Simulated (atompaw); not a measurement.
**Pseudopotential generation for Pu: PAW (atompaw), LDA (PW92), scalar-relativistic.**

| Property | Result |
| --- | --- |
| Element | plutonium (Pu) |
| Generator | atompaw 4.2.0.5 |
| Type | PAW |
| Functional | LDA (PW92) |
| Relativity | scalar-relativistic |
| Frozen core | [Xe] 4f14 |
| Valence charge | 26 |
| Reference configuration | 5d10 5f6 6s2 6p6 6d0 7s2 7p0 |
| Partial waves | 6s (bound); 7s (bound); 6p (bound); 7p (bound, empty); 5d (bound); 6d (bound, empty); 5f (bound); 5f channel at 2.65 Ry |
| Local potential | troulliermartins scheme with l = 4 at 0.5 Ry, radius 2.50 bohr |
| Core correction | smooth core density matched at 2.85 bohr |
| Augmentation charge | sinc compensation charge, radius 2.20 bohr; PAW radius 3.00 bohr; waves and projectors: bloechl |

Results:

| Item | Value |
| --- | --- |
| Cutoffs needed | 40 Ry and 50 Ry (the cutoffs (Ry, on a coarse ladder) from which the occupation-weighted sum of valence levels, in a spherical-Bessel basis at the reference potential, stays within 10 and 1 mRy of its value at 400 Ry) |
| Ghost test | no extra level below or beside the all-electron valence levels (s, p, d, f tested) (spherical-Bessel basis up to 400 Ry, 20 bohr box) |
| Lowest eigenvalue of the overlap operator | 0.28 (s channel) |
| Overlap eigenvalues printed by atompaw (projector basis) | 0.0777, 0.245, 0.881, 5.07, 6.29, 6.48, 9.19, 81 |
| Share of each valence orbital outside the PAW sphere | 6s 0 %, 7s 77 %, 6p 4 %, 7p 96 %, 5d 0 %, 6d 56 %, 5f 5 % |

Generation and tests took about 22 s on one core of a shared server CPU.
